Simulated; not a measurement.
Q: U LXXXVIII, configuration [He] 2s2 2p1. Calculated with a radial shooting solver on a logarithmic mesh with Libxc functionals: Dirac Kohn-Sham, PBEsol, spin-unpolarised, spherical densities, finite nucleus; open shells are shared between the two j in proportion to 2j + 1; Fermi nuclear charge, rms radius 5.8571 fm. Some entries of the table are withheld. Estimate them.

orbital      occ.  eigenvalue (eV)  <r> (bohr)  <r^2> (bohr^2)
1s1/2           2        -127462.7     0.01362       0.0002604
2s1/2           2        -31854.39     0.05471        0.003605
2p1/2    0.333333        -31506.31     0.04396        0.002439
2p3/2    0.666667        -27323.77     0.05346        0.003461
3s1/2           0        -13442.68         (1)             (2)
3p1/2           0        -13331.78      0.1205         0.01701
3p3/2           0        -12109.25      0.1343         0.02094

A: 
(1) 3s1/2 <r> (bohr): 0.1308
(2) 3s1/2 <r^2> (bohr^2): 0.01969

Run time: the run behind this needed 0.05 s of wall time on one thread (processor not recorded).
